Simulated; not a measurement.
C2H4FNOSi can be A, `C[SiH](F)N=C=O`, or B, `OC(F)=C=N[SiH3]`.

Gas-phase electronic energies from the program, PBE0-D4/def2-TZVP geometries. CCSD(T)/CBS is the MP2 limit (def2-TZVPP, def2-QZVPP) plus CCSD(T) − MP2 in def2-TZVPP, frozen cores. Functionals use def2-TZVPP. B3LYP here is the variant with VWN-RPA as its local correlation; programs differ in this. One conformer a species, not always the lowest.

Which is lower in electronic energy at CCSD(T)/CBS, and by how much? (Best estimate.)

Computed: A, by 536.0 kJ/mol.

Give E(B) − E(A) in kJ/mol with r2SCAN-D4, PBE-D4, ωB97M-V, B3LYP, HF/def2-TZVPP, CCSD/def2-TZVPP, B2PLYP. (Estimate.)

Computed: r2SCAN-D4 536.9, PBE-D4 505.8, ωB97M-V 529.3, B3LYP 521.6, HF/def2-TZVPP 555.2, CCSD/def2-TZVPP 534.2, B2PLYP 539.0. None reverses the order clearly.

Largest T1 diagnostic: 0.014.

From PBE to PBE0 (25 % exact exchange), in def2-TZVPP and without D4, E(B) − E(A) moves by +16.9 kJ/mol.

Wall times of runs on species here (10 atoms): PBE-D4/def2-TZVPP single point (2 runs), 2 to 2.1 s each; CCSD(T)/def2-TZVPP single point (2 runs), 3 to 3.1 min each. They ran on 4 threads of Arm Neoverse V2. The hosts were shared, and the program was a development build.
